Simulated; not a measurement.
Reactions of `C#CCCS`.

Program: an electronic-structure code. Geometries: PBE0-D4/def2-TZVP. ΔE: electronic, gas phase. CCSD(T)/CBS adds triple-zeta CCSD(T) − MP2 to the extrapolated MP2 energy (def2 sets, frozen cores). This one scheme is used for every species. Functionals use def2-TZVPP. One conformer a species, not always the lowest.

```json
{"reaction": "`C#CCCS` + HCl → `C#CCCCl` + H₂S", "CCSD(T)/CBS(def2) (kJ/mol)": "12"}
{"reaction": "`C#CCCS` + CH₃OH → `C#COC` + `CCS`", "CCSD(T)/CBS(def2) (kJ/mol)": "?"}
{"reaction": "`C#CCCS` + HCl → `C#CCCl` + CH₃SH", "CCSD(T)/CBS(def2) (kJ/mol)": "44"}
{"reaction": "`C#CCCS` + ethane → `CCCCS` + acetylene", "CCSD(T)/CBS(def2) (kJ/mol)": "19"}
{"reaction": "`C#CCCS` + H₂ → `C#CC` + CH₃SH", "CCSD(T)/CBS(def2) (kJ/mol)": "-55"}
{"reaction": "`C#CCCS` + NH₃ → `NCCS` + acetylene", "CCSD(T)/CBS(def2) (kJ/mol)": "?"}
{"reaction": "`C#CCCS` + `[F][AlH2]` → `[F][AlH][CH2]S` + `C#CC`", "CCSD(T)/CBS(def2) (kJ/mol)": "-35"}
{"reaction": "`C#CCCS` + `CN[SiH2]F` → `C#CN(C)[SiH2]F` + `CCS`", "CCSD(T)/CBS(def2) (kJ/mol)": "32"}
```

Question: Fill in the missing values. (Best estimate.)

Answer: The calculation gave: `C#CCCS` + CH₃OH → `C#COC` + `CCS`: +66.9 kJ/mol; `C#CCCS` + NH₃ → `NCCS` + acetylene: +53.5 kJ/mol.

Largest T1 diagnostic: 0.013, for `C#C`.

Wall-clock times of runs on species here (2 to 15 atoms): PBE0-D4/def2-TZVPP single point (20 runs), 0.05 to 4.6 s each; PBE0-D4/def2-TZVP vibrational analysis (17 runs), 0.15 s to 4.7 min each. They ran on 2 to 4 threads of various AMD EPYC, Arm Neoverse and Intel Xeon processors (where recorded). Some hosts were shared, so the times are rough. The program was a development build.
